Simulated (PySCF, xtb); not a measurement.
C4H6O3, SMILES C(=O)C1(C)OCO1. The values are those of a single conformer.

Harmonic wavenumbers (cm⁻¹) from GFN2-xTB (xtb 6.7.1) at its own minimum, in rising order: 44, 129, 136, 235, 265, 344, 435, 494, 737, 877, 886, 933, 973, 1069, 1075, 1081, 1112, 1126, 1175, 1204, 1267, 1342, 1378, 1448, 1454, 1494, 1813, 2804, 2871, 2910, 3051, 3055, 3058.

### Question
What does PBE-D3(BJ)/def2-SVP run with PySCF give at its own minimum? (The exact figures need the calculation; the answer reports its results.)

### Answer
39, 136, 182, 248, 308, 378, 432, 490, 736, 845, 883, 917, 937, 978, 1044, 1076, 1086, 1111, 1170, 1238, 1330, 1339, 1360, 1390, 1396, 1497, 1801, 2810, 2896, 2941, 2996, 3094, 3108. Paired by order, the mean absolute difference is 26 cm⁻¹ and the zero-point energies are 60.4 and 60.3 kcal/mol.
